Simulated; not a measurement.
A set of 12 reactions (atomization), with CCSD(T)/CBS values in kJ/mol:

| reaction | ΔE |
| --- | --- |
| `[OH][Ga]([OH])[Br]` → Br• + Ga• + 2 H• + 2 O• | 2014.7 |
| `NB(Cl)Br` → B• + Br• + Cl• + 2 H• + N• | 2142.1 |
| `C[Si@H]1[SiH2][C@H]1F` → 2 C• + F• + 7 H• + 2 Si• | 4098.2 |
| `C=C(O)SCF` → 3 C• + F• + 5 H• + O• + S• | 4302.5 |
| `[NH][GeH2][NH2]`• → Ge• + 5 H• + 2 N• | 2307.3 |
| `[SiH3]BN[SiH3]` → B• + 8 H• + N• + 2 Si• | 3876.5 |
| `F[Si](F)(F)[AlH2]` → Al• + 3 F• + 2 H• + Si• | 2556.7 |
| `C[CH2][Al]([F])[SiH3]` → Al• + 2 C• + F• + 8 H• + Si• | 4588.3 |
| `O=CCCBr` → Br• + 3 C• + 5 H• + O• | 3926.2 |
| `[BH2][Zn][SiH3]` → B• + 5 H• + Si• + Zn (atom) | 2023.6 |
| `N=C[Si](O)(F)[SiH3]` → C• + F• + 6 H• + N• + O• + 2 Si• | 4445.2 |
| `[CH2]1N[SiH2][SbH]1` → C• + 6 H• + N• + Sb• + Si• | 3181.6 |

Program: an electronic-structure code. Geometries: PBE0-D4/def2-TZVP. ΔE: electronic, gas phase. CCSD(T)/CBS is the MP2 limit (def2-TZVPP, def2-QZVPP) plus CCSD(T) − MP2 in def2-TZVPP, frozen cores. This one scheme is used for every species, atoms too. DFT in def2-TZVPP. Open shells (•) are unrestricted, without spin–orbit coupling. Spin–orbit coupling would lower the free atoms: a little for Al, B, C, Cl, F, O, S, Si; clearly for Br, Ga, Ge. def2 core potentials past Kr. For Br, Ga, Ge, Sb outer-core shells are correlated without core-valence functions, so the limit isn't a true one: a few kJ/mol of doubt a bond, and 10 to 20 or more in all where bonds break to atoms. Scalar relativity is left out up to krypton. Each species was taken in one conformer, which may not be the lowest. Close contacts that the SMILES don't draw, and that count in the energies: H···Si 1.62 Å in `C[Si@H]1[SiH2][C@H]1F`.

Q: Give the mean, mean absolute and largest difference (level minus CCSD(T)/CBS, kJ/mol) for: PBE-D4, r2SCAN-D4, ωB97M-V, B2PLYP, PBE, PBE0, HF/def2-TZVPP, SCS-MP2/def2-TZVPP, CCSD/def2-TZVPP, CCSD(T)/def2-TZVPP, HF/def2-QZVPP, SCS-MP2/def2-QZVPP, MP2/CBS(def2), CCSD/CBS(def2). (An estimate is asked.)

A: Computed: 
```
             level    mean  mean absolute  largest
            PBE-D4    47.0           52.0    168.5
         r2SCAN-D4     2.8           16.7     32.5
           ωB97M-V     1.8           15.5    -41.7
            B2PLYP   -45.3           45.3    -64.7
               PBE    27.0           43.4    144.6
              PBE0   -30.7           38.1    -86.4
     HF/def2-TZVPP  -926.9          926.9  -1320.7
SCS-MP2/def2-TZVPP   -55.1           55.1    -86.3
   CCSD/def2-TZVPP  -143.5          143.5   -212.7
CCSD(T)/def2-TZVPP   -93.1           93.1   -139.6
     HF/def2-QZVPP  -920.8          920.8  -1315.8
SCS-MP2/def2-QZVPP     7.4           12.8     22.9
     MP2/CBS(def2)    48.9           52.8    116.6
    CCSD/CBS(def2)   -50.3           50.3    -87.9
```

The largest T1 diagnostic in the set is 0.018, for Al• (customary mark 0.045).

CCSD(T)/CBS is a level of theory with its own doubt, and the functionals carry their triple-zeta basis error, so these figures describe this set and don't rank the functionals.

Wall times of runs on species here (6 to 13 atoms): PBE-D4/def2-TZVPP single point (12 runs), 0.7 to 7.5 s each on 2 to 4 threads, plus one NVIDIA H100 GPU for one of the runs; r2SCAN-D4/def2-TZVPP single point (12 runs), 1.1 to 9.5 s each on 2 to 4 threads, plus one NVIDIA H100 GPU for one of the runs; B97M-V/def2-TZVPP single point (6 runs), 1.9 to 11 s each on 2 to 4 threads; MP2/def2-QZVPP single point (11 runs), 4.3 to 31 s each on 2 to 4 threads, plus one NVIDIA H100 GPU for one of the runs; PBE0-D4/def2-TZVP relaxation (12 runs), 7 s to 4.2 min each on 2 to 4 threads, plus one NVIDIA H100 GPU for one of the runs; CCSD(T)/def2-TZVPP single point (11 runs), 7 s to 4.1 min each on 2 to 4 threads, plus one NVIDIA H100 GPU for one of the runs. They ran on various AMD EPYC, Arm Neoverse and Intel Xeon processors (where recorded). Some hosts and some GPUs were shared, so the times are rough. The program was a development build.
